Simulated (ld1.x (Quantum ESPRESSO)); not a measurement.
# How hard is this Fe (Z = 26) TM potential?

```
Element                 : Fe
Generator               : ld1.x (Quantum ESPRESSO) 7.5
Type                    : norm-conserving Troullier–Martins (Kleinman–Bylander form)
Functional              : PBE
Relativity              : fully relativistic
Frozen core             : [Ne]
Valence charge          : 16
Reference configuration : 3s2 3p6 3d6 4s2 4p0
Partial waves           : 3s (bound): rc 0.90 bohr; 3p (bound): rc 1.10 bohr; 3d (bound): rc 1.85 bohr
Local potential         : the d channel
Core correction         : a·sin(br)/r model core inside 0.80 bohr
```

Open shells are filled in proportion to 2j + 1 (rel_dist='average').

Occupied shells without a wave of their own: 4s. They enter only through the test configuration that unscreens the potential, and ld1.x also counts them in the model core charge.

The pseudo-atom Hamiltonian at the reference potential is diagonalised in spherical Bessel functions j_l(qr) that vanish at 20 bohr, with q² up to the cutoff. All-electron valence levels (Ry): 3s -6.9086, 4s -0.3889, 3p1/2 -4.4880, 4p1/2 -0.0996, 3p3/2 -4.3747, 4p3/2 -0.0964, 3d3/2 -0.5583, 3d5/2 -0.5472.

Problem. How do the lowest levels (Ry) of each channel move with the cutoff, and are there ghosts?

Solution.

```
cutoff (Ry)     s #1     s #2  p1/2 #1  p1/2 #2  p1/2 #3  p3/2 #1  p3/2 #2  d3/2 #1  d3/2 #2  d5/2 #1  d5/2 #2    f #1    f #2  Σ f·Δε (mRy)
          8  -5.9335  -0.2781  -1.3949  -0.0162   0.0756  -1.3870  -0.0160   0.0574   0.1368   0.0574   0.1368  0.1111  0.2347       23903.6
         15  -6.4641  -0.3201  -2.9787  -0.0505   0.0596  -2.9417  -0.0498   0.0570   0.1349   0.0570   0.1349  0.1111  0.2347       13369.5
         25  -6.5004  -0.3426  -3.9977  -0.0669   0.0546  -3.9234  -0.0657   0.0542   0.1222   0.0542   0.1222  0.1111  0.2347        7270.3
         35  -6.5746  -0.3521  -4.3473  -0.0746   0.0526  -4.2504  -0.0730  -0.1165   0.0634  -0.1165   0.0634  0.1111  0.2347        4071.5
         50  -6.7669  -0.3534  -4.4688  -0.0799   0.0513  -4.3590  -0.0778  -0.4789   0.0603  -0.4789   0.0603  0.1111  0.2347         832.2
         70  -6.8711  -0.3571  -4.4868  -0.0814   0.0509  -4.3735  -0.0791  -0.5477   0.0601  -0.5477   0.0601  0.1111  0.2347         109.5
        100  -6.8854  -0.3584  -4.4874  -0.0814   0.0509  -4.3741  -0.0791  -0.5510   0.0601  -0.5510   0.0601  0.1111  0.2347          55.2
        140  -6.8969  -0.3593  -4.4879  -0.0814   0.0509  -4.3746  -0.0791  -0.5512   0.0601  -0.5512   0.0601  0.1111  0.2347          26.1
        180  -6.9065  -0.3601  -4.4879  -0.0814   0.0509  -4.3746  -0.0791  -0.5513   0.0601  -0.5513   0.0601  0.1111  0.2347           4.8
        260  -6.9079  -0.3603  -4.4879  -0.0814   0.0509  -4.3746  -0.0791  -0.5513   0.0601  -0.5513   0.0601  0.1111  0.2347           1.6
        400  -6.9086  -0.3603  -4.4879  -0.0814   0.0509  -4.3746  -0.0791  -0.5513   0.0601  -0.5513   0.0601  0.1111  0.2347           0.0
```

Result: no extra level below or beside the all-electron valence levels (s, p1/2, p3/2, d3/2, d5/2, f tested); 10 mRy is reached at 180 Ry and 1 mRy at 300 Ry.

The potential misses its own reference levels by up to 0.4 eV. ld1.x takes every shell without a wave as core, so the model core holds the 4s electrons as well and exchange and correlation see them twice. This cancels in the reference configuration, but the file is broken for other ones, and its errors say nothing about a proper core correction. Its largest configuration-test error is +461 meV.

The run behind this took 2.1 s of wall time on one thread (processor not recorded).
